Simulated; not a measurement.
Reactions of C₂H₈O₂Si, SMILES `C[SiH2]OCO`.

Gas-phase electronic energies from the program, PBE0-D4/def2-TZVP geometries. CCSD(T)/CBS adds triple-zeta CCSD(T) − MP2 to the extrapolated MP2 energy (def2 sets, frozen cores). This one scheme is used for every species. Functionals use def2-TZVPP. B3LYP here is the variant with VWN-RPA as its local correlation; programs differ in this. One conformer a species, not always the lowest.

```json
{"reaction": "`C[SiH2]OCO` + H₂ → `OCO[SiH3]` + CH₄", "CCSD(T)/CBS(def2) (eV)": "?"}
{"reaction": "`C[SiH2]OCO` → `OCC[SiH2]O`", "CCSD(T)/CBS(def2) (eV)": "-0.20"}
{"reaction": "`C[SiH2]OCO` → `OCO` + `C[SiH]`", "CCSD(T)/CBS(def2) (eV)": "3.37"}
{"reaction": "`C[SiH2]OCO` → `CC[SiH](O)O`", "CCSD(T)/CBS(def2) (eV)": "?"}
{"reaction": "`C[SiH2]OCO` → `C[Si](C)(O)O`", "CCSD(T)/CBS(def2) (eV)": "-2.76"}
{"reaction": "`C[SiH2]OCO` → `OCCO[SiH3]`", "CCSD(T)/CBS(def2) (eV)": "0.71"}
{"reaction": "`C[SiH2]OCO` + `BCN[SiH3]` → `BCN[SiH2]C` + `OCO[SiH3]`", "CCSD(T)/CBS(def2) (eV)": "0.12"}
{"reaction": "`C[SiH2]OCO` + H–F → `OCO[SiH2]F` + CH₄", "CCSD(T)/CBS(def2) (eV)": "-1.56"}
{"reaction": "`C[SiH2]OCO` + `C=CCl` → `C[SiH2]Cl` + `C=COCO`", "CCSD(T)/CBS(def2) (eV)": "?"}
{"reaction": "`C[SiH2]OCO` + `C[SiH](F)F` → `C[Si](F)(F)CO` + `C[SiH2]O`", "CCSD(T)/CBS(def2) (eV)": "-0.36"}
```

**Question.** Fill in the missing values. (Best estimate.)

**Answer.** Computed: `C[SiH2]OCO` + H₂ → `OCO[SiH3]` + CH₄: -0.11 eV; `C[SiH2]OCO` → `CC[SiH](O)O`: -2.16 eV; `C[SiH2]OCO` + `C=CCl` → `C[SiH2]Cl` + `C=COCO`: -0.08 eV.

Largest T1 diagnostic: 0.012, for `C[SiH]`.

Wall-clock times of runs on species here (2 to 15 atoms): PBE0-D4/def2-TZVPP single point (20 runs), 0.05 to 6.5 s each on 2 to 4 threads; CCSD(T)/def2-TZVPP single point (20 runs), 0.1 s to 18 min each on 2 to 4 threads, plus one NVIDIA H100 GPU for one of the runs. They ran on various AMD EPYC, Arm Neoverse and Intel Xeon processors (where recorded). Some hosts and some GPUs were shared, so the times are rough. The program was a development build.
